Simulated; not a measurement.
In V, 45 electrons, occupied as [Kr] 4d9 (the NIST ground configuration).

Method: scalar-relativistic Kohn-Sham, PBE, spin-polarised, spherical densities, finite nucleus; open shells are filled with parallel spins first (spin-orbit coupling, left out, can overturn this in heavy ions); Fermi nuclear charge, rms radius 4.6156 fm; computed with a radial shooting solver on a logarithmic mesh with Libxc functionals.

Energy parts (eV):
part                       energy
total                 -159934.516
kinetic                166697.803
electron-nucleus      -384523.105
Hartree                 62191.968
exchange-correlation    -4301.183

Orbitals (lengths in bohr, moments of r in powers of bohr; <r^-3> diverges for s and p1/2):
1s up: occ. 1; eigenvalue (eV) -27802.38; <r^4> 3.718e-06
1s down: occ. 1; eigenvalue (eV) -27802.38; <r^4> 3.718e-06
2s up: occ. 1; eigenvalue (eV) -4205.046; <r^4> 0.0006513
2s down: occ. 1; eigenvalue (eV) -4204.797; <r^4> 0.0006513
2p up: occ. 3; eigenvalue (eV) -3779.422; <r^4> 0.0004679; <r^-3> 4373
2p down: occ. 3; eigenvalue (eV) -3779.232; <r^4> 0.0004679; <r^-3> 4374
3s up: occ. 1; eigenvalue (eV) -837.7889; <r^4> 0.02949
3s down: occ. 1; eigenvalue (eV) -837.6689; <r^4> 0.02947
3p up: occ. 3; eigenvalue (eV) -698.4033; <r^4> 0.03131; <r^-3> 800.9
3p down: occ. 3; eigenvalue (eV) -698.2652; <r^4> 0.03129; <r^-3> 800.9
3d up: occ. 5; eigenvalue (eV) -482.0480; <r^4> 0.02895; <r^-3> 110.0
3d down: occ. 5; eigenvalue (eV) -481.8293; <r^4> 0.02892; <r^-3> 110.0
4s up: occ. 1; eigenvalue (eV) -168.2653; <r^4> 0.9615
4s down: occ. 1; eigenvalue (eV) -167.3813; <r^4> 0.9614
4p up: occ. 3; eigenvalue (eV) -126.4354; <r^4> 1.386; <r^-3> 142.5
4p down: occ. 3; eigenvalue (eV) -125.5385; <r^4> 1.389; <r^-3> 142.7
4d up: occ. 5; eigenvalue (eV) -65.5279; <r^4> 3.580; <r^-3> 13.60
4d down: occ. 4; eigenvalue (eV) -64.6682; <r^4> 3.634; <r^-3> 13.57
5s up: occ. 0; eigenvalue (eV) -45.4654; <r^4> 33.18
5s down: occ. 0; eigenvalue (eV) -45.0797; <r^4> 33.74
5p up: occ. 0; eigenvalue (eV) -35.7712; <r^4> 56.96; <r^-3> 20.54
5p down: occ. 0; eigenvalue (eV) -35.4735; <r^4> 58.01; <r^-3> 20.24

The highest occupied level is 4d down at -64.668 eV. The density falls to 0.001 e/bohr^3 at r = 2.81 bohr. Spin moment in Bohr magnetons: 1. For comparison, the ionisation energy in NIST's Atomic Spectra Database is 69 eV (semi-empirical). In exact Kohn-Sham theory the highest level is minus the ionisation energy, but local and semilocal functionals leave it too shallow, through self-interaction and a potential that decays too fast; potentials with the right tail come closer. The spin density at the nucleus is -0.9232 e/bohr^3 (1s -0.0314, 2s -0.5580, 3s 0.1690, 4s -0.5029).

The calculation behind this took 0.26 s on one thread (processor not recorded).
